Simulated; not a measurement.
Reactions of C₂H₉BSi (`B[SiH2]CC`).

Program: an electronic-structure code. Geometries: PBE0-D4/def2-TZVP. ΔE: electronic, gas phase. CBS: MP2 limit from def2 TZ/QZ plus the TZ coupled-cluster correction, frozen cores. This one scheme is used for every species, atoms too. For atomizations the MP2-based limit and the directly extrapolated one differ by several kJ/mol either way, and by 10 to 25 for some Ge, Se and Sn compounds, so smaller differences from it don't rank the levels. DFT in def2-TZVPP. B3LYP here is the variant with VWN-RPA as its local correlation; programs differ in this. No spin–orbit coupling; open shells (•) take unrestricted orbitals. Spin–orbit coupling would lower the free atoms: a little for B, C, Si. For Ga outer-core shells are correlated without core-valence functions, so the limit isn't a true one: a few kJ/mol of doubt a bond, and 10 to 20 or more in all where bonds break to atoms. Scalar relativity is left out up to krypton. One conformer a species, not always the lowest.

```
                                                        reaction  B3LYP-D4 (eV)  PBE0-D4 (eV)  CCSD(T)/CBS(def2) (eV)
                                     `B[SiH2]CC` → `BC(C)[SiH3]`          -0.45         -0.44                   -0.45
                             `B[SiH2]CC` + H₂ → `B[SiH2]C` + CH₄          -0.85         -0.83                   -0.81
                        `B[SiH2]CC` + CH₃SH → `CC[SiH2]SC` + BH₃          -0.85         -0.80                   -0.85
                           `B[SiH2]CC` + H–F → `B[SiH2]F` + `CC`          -1.49         -1.35                   -1.41
                            `B[SiH2]CC` → B• + 2 C• + 9 H• + Si•          47.15         47.07                   46.95
`B[SiH2]CC` + `[F][GaH][SH]` → `[CH3][Ga]([F])[SH]` + `B[SiH2]C`          -0.53         -0.52                   -0.58
                           `B[SiH2]CC` + PH₃ → `CC[SiH2]P` + BH₃          -0.42         -0.42                   -0.44
                    `B[SiH2]CC` → `B[SiH2]C` + `[CH2]` (triplet)           4.32          4.38                    4.40
                           `B[SiH2]CC` + NH₃ → `CC[SiH2]N` + BH₃          -0.68         -0.57                   -0.67
                           `B[SiH2]CC` + H₂S → `B[SiH2]CS` + CH₄          -0.02          0.00                    0.00
```

Largest T1 diagnostic: 0.014, for `[F][GaH][SH]`.

Wall times of runs on species here (2 to 15 atoms): PBE0-D4/def2-TZVPP single point (20 runs), 0.05 to 6 s each on 2 to 4 threads, plus one NVIDIA H100 GPU for one of the runs; B3LYP-D4/def2-TZVPP single point (20 runs), 0.1 to 9 s each on 2 to 4 threads, plus one NVIDIA H100 GPU for one of the runs; CCSD(T)/def2-TZVPP single point (20 runs), 0.1 s to 10 min each on 2 to 4 threads, plus one NVIDIA H100 GPU for one of the runs; PBE0-D4/def2-TZVP vibrational analysis (19 runs), 0.15 s to 3.8 min each on 2 to 4 threads. They ran on various AMD EPYC, Arm Neoverse and Intel Xeon processors (where recorded). Some hosts and some GPUs were shared, so the times are rough. The program was a development build.
